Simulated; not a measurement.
Values are calculated unless marked as measured or tabulated.
The curium ion Cm54+, 42 electrons, occupied as [Kr] 4d6 (the NIST ground configuration).

Code: a radial shooting solver on a logarithmic mesh with Libxc functionals. Model: scalar-relativistic Kohn-Sham, PBEsol, spin-polarised, spherical densities, finite nucleus; open shells are filled with parallel spins first (spin-orbit coupling, left out, can overturn this in heavy ions); Fermi nuclear charge, rms radius 5.8153 fm.

Energy parts (eV):
total: -789852.07
kinetic: 956147.45
electron-nucleus: -1890589.97
Hartree: 155057.23
exchange-correlation: -10466.78

Orbitals (lengths in bohr, moments of r in powers of bohr; r(90%) holds 90 % of the orbital's charge):
orbital,occ.,eigenvalue (eV),r(90%),<r>,<r^4>
1s up,1,-131513.5,0.0238,0.01281,1.559e-07
1s down,1,-131513.3,0.0238,0.01281,1.559e-07
2s up,1,-27313.17,0.0841,0.05371,0.00002084
2s down,1,-27306.97,0.0841,0.05370,0.00002084
2p up,3,-22873.99,0.0829,0.05063,0.00001979
2p down,3,-22868.52,0.0829,0.05062,0.00001979
3s up,1,-9040.508,0.202,0.1375,0.0007034
3s down,1,-9036.975,0.202,0.1375,0.0007021
3p up,3,-7811.399,0.212,0.1421,0.0008499
3p down,3,-7807.514,0.212,0.1420,0.0008476
3d up,5,-6836.193,0.199,0.1291,0.0006438
3d down,5,-6830.697,0.199,0.1291,0.0006425
4s up,1,-4119.440,0.394,0.2783,0.01059
4s down,1,-4105.053,0.395,0.2784,0.01060
4p up,3,-3674.904,0.420,0.2939,0.01347
4p down,3,-3660.807,0.420,0.2940,0.01351
4d up,5,-3288.478,0.426,0.2926,0.01397
4d down,1,-3274.267,0.426,0.2928,0.01403

The highest occupied level is 4d down at -3274.3 eV. The density falls to 0.001 e/bohr^3 at r = 0.82 bohr. Summed over all electrons, <r^2> = 1.753 bohr^2, which gives a Langevin (diamagnetic) susceptibility term of -1.39 x 10^-6 cm^3/mol. The spin density at the nucleus is -174.9 e/bohr^3 (1s -22.9, 2s -164.9, 3s -4.4, 4s 17.3).

Time and hardware: the calculation behind this took 0.19 s on one thread (processor not recorded).
